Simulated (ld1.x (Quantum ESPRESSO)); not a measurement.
# gallium: RRKJ pseudisation with PBE, fully relativistic reference atom.

The input file (ld1.x (Quantum ESPRESSO) 7.5):

```
&input
   title='Ga', zed=31., rel=2, dft='PBE', iswitch=3,
   config='[Ar] 3d10 4s2 4p1 4d-2', rel_dist='average',
   nld=5, rlderiv=2.00, eminld=-3.0, emaxld=5.0, deld=0.02
 /
 &inputp
   pseudotype=2, tm=.false., lloc=0,
   nlcc=.true.,
   file_pseudopw='Ga.UPF', file_wfcaegen='ae.wfc', file_wfcncgen='nc.wfc', file_beta='beta', file_chi='chi'
 /
3
4P  2  1   1.00   0.00  1.85  1.85  0.0
4D  3  2  -2.00   0.05  1.85  1.85  0.0
4S  1  0   2.00   0.00  1.80  1.80  0.0
 &test
   configts(1)='4s2 4p1'
 /
```

Command:

```bash
ld1.x < Ga.in > Ga.out
```

The program printed (shortened: banner, matrices, multipoles, cross overlaps and the repeated all-electron block are left out):

```
[... start of the log left out ...]
     ------------------------ End of All-electron run ------------------------

     --------------------- Generating NC pseudopotential ---------------------

      Generating local pot.: lloc=0, matching radius rcloc =   1.8000

      Computing core charge for nlcc:

       r > 1.55 : true rho core
       r < 1.55 : rho core = a sin(br)/r    a=   2.76  b=   1.71

      Integrated core pseudo-charge :   3.40

     Fully relativistic calculation: |psi|^2

     Wfc 4P LC norm =  0.99997558 SC norm =  0.00002396 missing  0.00000047

     Wfc 4P LC norm =  0.99997653 SC norm =  0.00001772 missing  0.00000574

      Wfc   4P  rcut= 1.852  Estimated cut-off energy=       49.69 Ry
      This function has    0 nodes for 0 < r <    1.852

      Wfc   4P  rcut= 1.852  Estimated cut-off energy=       49.62 Ry
      This function has    0 nodes for 0 < r <    1.852
     Message from routine compute phi:
     negative determinant

      ld=   1.640923 f2ae -0.005836 faenor  0.246135
           2        1206        1205   101.09016036413631

 %%%%%%%%%%%%%%%%%%%%%%%%%%%%%%%%%%%%%%%%%%%%%%%%%%%%%%%%%%%%%%%%%%%%%%%%%%%%%%
     Error in routine compute_chi (1):
     n is too large
 %%%%%%%%%%%%%%%%%%%%%%%%%%%%%%%%%%%%%%%%%%%%%%%%%%%%%%%%%%%%%%%%%%%%%%%%%%%%%%

     stopping ...
```

The run stopped because the Bessel-function wave could not be built (negative determinant in compute_phi), and the routine for χ then failed on it.

The run took about 0.14 s on one core of a shared server CPU.
